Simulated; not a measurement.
Values are calculated unless marked as measured or tabulated.
Question: Coulomb parameter of the 6d shell of the hassium ion Hs+ in the model configuration [Rn] 5f14 6d3.5 7s2 7p1.5, as a second difference U = [E(n + 0.5) + E(n - 0.5) - 2 E(n)] / (0.5)^2 with all orbitals relaxed. "Bare": the charge of the atom changes with n. "Screened": the 7p shell takes up the change at fixed total charge, which measures U(6d,6d) + U(7p,7p) - 2 U(6d,7p). Code: a radial shooting solver on a logarithmic mesh with Libxc functionals. Model: scalar-relativistic Kohn-Sham, SCAN, spin-unpolarised, spherical densities, finite nucleus; meta-GGA in the generalised Kohn-Sham scheme; Fermi nuclear charge, rms radius 5.97 fm (estimated from 0.836 A^(1/3) + 0.57 fm). Estimate both.

Answer: U(bare) = 9.955 eV, U(screened by 7p) = 1.773 eV, against the Slater integral F0(6d,6d) = 13.277 eV with frozen orbitals.

Timing: 5 timed runs behind this needed 0.18 to 0.19 s of wall time each (median 0.18 s), on one thread (processor not recorded).
